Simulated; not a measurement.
Harmonic frequencies (cm⁻¹) at PBE0-D4/def2-TZVP from the program: 115, 232, 337, 380, 403, 571, 686, 721, 804, 817, 886, 949, 1083, 1118, 1262, 2320, 3172, 3882.

Each molecule was computed in one conformer, which needn't be the lowest.

(1) Which molecule is it?
A. `ClC1O[SiH2]O1`
B. `C#CC(=N)S`
C. `O=C[SiH](O)Cl`
D. `O[Si@@H]1O[C@@H]1Cl`

Results:

(1) D.

Wall-clock times of runs on species here: PBE0-D4/def2-TZVP vibrational analysis (4 runs), 1.8 to 3.1 min each. They ran on 2 threads of various Arm Neoverse and Intel Xeon processors. Shared hosts; development build.
